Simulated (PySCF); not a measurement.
Results of a calculation; reference values are marked as such.
SiGeBH6NO3F

SiGeBH6NO3F is a small molecule (built as: Si site whose three back bonds go to GeH3, F, OB(OH)2; end group NH), neutral, doublet. The structure, one conformer, was relaxed in the gas phase by PBE0-D3(BJ)/def2-SVP. No frequency run checks that it is a minimum.

SMILES: [NH][Si](F)([GeH3])OB(O)O

```csv
atom,x (Å),y (Å),z (Å)
Si1,-0.457,-1.273,-0.128
Ge2,-1.661,0.190,1.315
F3,0.266,-2.415,0.766
O4,0.735,-0.529,-1.008
B5,1.554,0.523,-0.722
O6,1.364,1.161,0.477
O7,2.483,0.863,-1.655
N8,-1.628,-2.057,-1.142
H9,-3.009,-0.442,1.706
H10,-1.944,1.514,0.583
H11,-0.851,0.471,2.590
H12,1.921,1.923,0.652
H13,3.057,1.594,-1.417
H14,-1.837,-1.536,-2.003
```

EPR values by unrestricted B3LYP, IGLO-III on B F N O Si, def2-TZVP-core on Ge, pcH-1 on H (-core: s and p functions uncontracted, three tight s functions added).

(1) Predict g and the largest hyperfine couplings. Where does the spin sit?

(2) How do the isotropic couplings move with BHandHLYP?

Results:

(1) g = 2.0017, 2.0042, 2.0075. The spin sits on N8 (96 %, bonded to 1 Si + 1 H) by Mulliken populations.
| atom | isotope | isotropic (MHz) | dipolar, principal values (MHz) |
| --- | --- | --- | --- |
| N8 | 14N | 25.3 | -39.8, -39.4, 79.2 |
| H14 | 1H | -54.8 | -49.1, -7.9, 57.0 |
| F3 | 19F | 39.9 | -14.4, -12.1, 26.4 |
| H11 | 1H | 39.3 | -1.3, -0.2, 1.5 |
| Si1 | 29Si | 21.6 | -5.0, 0.6, 4.4 |
| Ge2 | 73Ge | -17.1 | -5.6, 2.5, 3.0 |

(2) N8 25.3 to 34.2 MHz, H14 -54.8 to -64.4 MHz, F3 39.9 to 33.0 MHz, H11 39.3 to 29.9 MHz.

Hyperfine couplings lack scalar relativity, which matters from Cu on.

Time and hardware: of two timed runs behind this (inputs of 14 atoms), the shorter took 5.6 min of wall time and the longer 5.9 min, on one thread of Arm Neoverse V2. The hosts were shared with other jobs.
